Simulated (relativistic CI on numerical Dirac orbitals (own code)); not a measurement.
Radial Dirac CI calculation of Rf LVI.

Command:

```sh
python run_levels.py task.json out
```

Input:

```
atom Rf  Z=104  charge=55  electrons=49
nucleus A=267  rms_radius_fm=5.9532
hamiltonian dirac-coulomb  breit=on  qed=on  c_scale=1
orbitals kli  potential=per-configuration
slater_scale 1
correlation none
mixing on
grid step=0.0125 r_max=3.6
scf mixing=1.8 start=green max_iterations=91 tolerance=2e-08 node_fill=0.05
configurations
  [Kr] 4d10 4f3
  [Kr] 4d10 4f2 5s
  [Kr] 4d10 4f2 5p
end
```

Output:

```
SCF 1: [Kr] 4d10 4f3
 iter      energy (Ha)   residual   last orbital (Ha)
    1    -36066.304569   9.30e+00   -202.88620
    2    -35545.793436   1.39e+01    -68.19231
    3    -36532.984849   6.74e-01   -122.30531
    4    -36535.519237   2.45e-01   -119.22902
    5    -36535.834059   1.61e-02   -117.85014
    6    -36535.834818   2.58e-03   -117.67332
    7    -36535.834909   5.04e-04   -117.69162
    8    -36535.834928   6.43e-05   -117.69403
    9    -36535.834929   1.29e-06   -117.69470
   10    -36535.834929   7.70e-08   -117.69469
   11    -36535.834929   2.86e-09   -117.69469
SCF 2: [Kr] 4d10 4f2 5s
 iter      energy (Ha)   residual   last orbital (Ha)
    1    -36059.701682   9.28e+00   -139.82152
    2    -35550.039327   1.38e+01    -67.16009
    3    -36511.738963   6.37e-01    -97.47224
    4    -36513.478086   2.81e-01    -97.04478
    5    -36513.885438   1.54e-02    -96.23266
    6    -36513.886186   4.56e-03    -96.15584
    7    -36513.886351   8.20e-04    -96.17762
    8    -36513.886346   4.22e-06    -96.17349
    9    -36513.886346   3.09e-07    -96.17350
   10    -36513.886346   9.51e-09    -96.17350
SCF 3: [Kr] 4d10 4f2 5p
 iter      energy (Ha)   residual   last orbital (Ha)
    1    -36050.431007   9.28e+00   -123.93854
    2    -35540.433831   1.38e+01    -59.02931
    3    -36502.554444   6.46e-01    -85.17284
    4    -36504.567548   2.45e-01    -85.15337
    5    -36504.885902   1.91e-02    -84.54492
    6    -36504.887469   2.54e-03    -84.46677
    7    -36504.887470   7.01e-04    -84.47691
    8    -36504.887481   2.64e-06    -84.47403
    9    -36504.887481   4.34e-08    -84.47401
   10    -36504.887481   1.83e-08    -84.47401
orbital energies (Ha): 3d5/2 -283.8295  4s -174.3569  4p1/2 -167.0846  4p3/2 -147.1279  4d3/2 -136.0209  4d5/2 -132.3225  4f5/2 -118.8661  4f7/2 -117.6947
configuration averages (Ha): Dirac-Coulomb, Breit, QED
  4f3                         -36535.834929   58.198531   42.722794
  4f2 5s                      -36513.886346   58.269839   42.810166
  4f2 5p                      -36504.887481   58.276102   42.747026
levels: no., configuration, term, J, E (cm-1), weight
   1 4f3                    4I*  9/2              0.0  0.58
   2 4f3                    2D*  3/2          78699.2  0.44
   3 4f3                    4G*  5/2         127875.9  0.40
   4 4f3                    4I*  11/2        219466.2  0.86
   5 4f3                    2G*  9/2         259203.1  0.35
   6 4f3                    2K*  13/2        285304.9  0.57
   7 4f3                    4F*  5/2         290256.7  0.63
   8 4f3                    4S*  3/2         292592.0  0.36
   9 4f3                    2G*  7/2         292976.9  0.54
  10 4f3                    2L*  15/2        320584.7  0.48
  11 4f3                    4G*  7/2         329569.3  0.58
  12 4f3                    4D*  1/2         351942.1  0.64
  13 4f3                    4D*  5/2         352201.1  0.38
  14 4f3                    2I*  11/2        353071.5  0.45
lowest total energy -36437.183931 Ha
end: converged
```

Against the reference input this run has: SCF mixing 1.8. The reference run ends at -36437.183931 Ha with Breit and QED terms. The iteration limit was 91 against 150. The change (SCF mixing 1.8) leaves the energy and the levels as they were.
